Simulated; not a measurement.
Results of a calculation; reference values are marked as such.
Fr84+, configuration [He] 2s1.

Level of theory: non-relativistic Kohn-Sham, LB94 model potential, spin-polarised, spherical densities, point nucleus; open shells are filled with parallel spins first (spin-orbit coupling, left out, can overturn this in heavy ions); relativity is left out, which matters for an element this heavy (a radial shooting solver on a logarithmic mesh with Libxc functionals).

Energy parts (eV):
kinetic: 229198.51
electron-nucleus: -460896.73
Hartree: 4100.51
(The LB94 potential has no energy functional, so no total or exchange-correlation energy is given.)

Orbitals (lengths in bohr, moments of r in powers of bohr; <r^-3> diverges for s and p1/2; r(90%) holds 90 % of the orbital's charge):
orbital,occ.,eigenvalue (eV),<r^4>,<r^-3>,r(90%)
1s up,1,-100824.3,4.012e-07,-,0.0307
1s down,1,-100813.6,4.024e-07,-,0.0308
2s up,1,-24790.90,0.00005338,-,0.106
2s down,0,-24817.68,0.00005298,-,0.106

The highest occupied level is 2s up at -24791 eV. The configuration is held as typed, so some empty levels lie below it. The spin density at the nucleus is 25503 e/bohr^3 (1s 186, 2s 25317). Summed over all electrons, <r^2> = 0.006514 bohr^2, which gives a Langevin (diamagnetic) susceptibility term of -0.00516 x 10^-6 cm^3/mol.

The calculation behind this took 0.08 s of wall time on one thread (processor not recorded).
